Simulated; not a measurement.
Al(PMe2H)Cl3 (C₂H₇AlCl₃P). Total charge 0; singlet. Geometry PBE-D4/def2-SVP, basis def2-TZVP.

```xyz
14

Al    1.530    1.481    0.453
P    -0.091   -0.005   -0.565
C     0.316   -1.762   -0.243
C    -1.773    0.305    0.092
H    -0.258    0.056   -1.982
H     1.302   -1.978   -0.698
H    -0.450   -2.453   -0.643
H     0.408   -1.883    0.855
H    -1.718    0.212    1.195
H    -2.052    1.348   -0.152
H    -2.523   -0.399   -0.316
Cl    1.188    0.768    2.453
Cl    0.752    3.414    0.002
Cl    3.370    0.895   -0.451
```

| run | HOMO (eV) | LUMO (eV) |
| --- | --- | --- |
| A | -7.03 | -1.21 |
| B | -7.36 | -0.90 |
| C | -9.63 | 0.66 |
| D | -8.08 | -0.56 |
| E | -10.44 | 1.39 |
| F | -8.31 | -0.35 |

B3LYP takes the VWN-RPA correlation.

The runs used B3LYP, CAM-B3LYP, PBE, PBE0, r2SCAN, ωB97M-V. Estimate which is which.

A PBE (0 % exact exchange); B r2SCAN (0 % exact exchange); C CAM-B3LYP (range-separated); D B3LYP (20 % exact exchange); E ωB97M-V (range-separated); F PBE0 (25 % exact exchange). Exact exchange lowers occupied and raises empty levels; among semilocal functionals meta-GGAs tend to open the gap a little, and such runs are hard to tell apart. The gap grows from 5.83 eV (PBE) to 11.83 eV (ωB97M-V).

Cost: 6 timed runs behind this (inputs of 14 atoms) took 6 to 21 s of wall time each (median 9.8 s), on 4 threads of Intel Xeon at 2.7 GHz. Of these: PBE-D4/def2-TZVP single point, 6 s; wB97M-V/def2-TZVP single point, 17 s. This isn't a like-for-like benchmark. The hosts were shared, so the times are rough. The program was a development build.
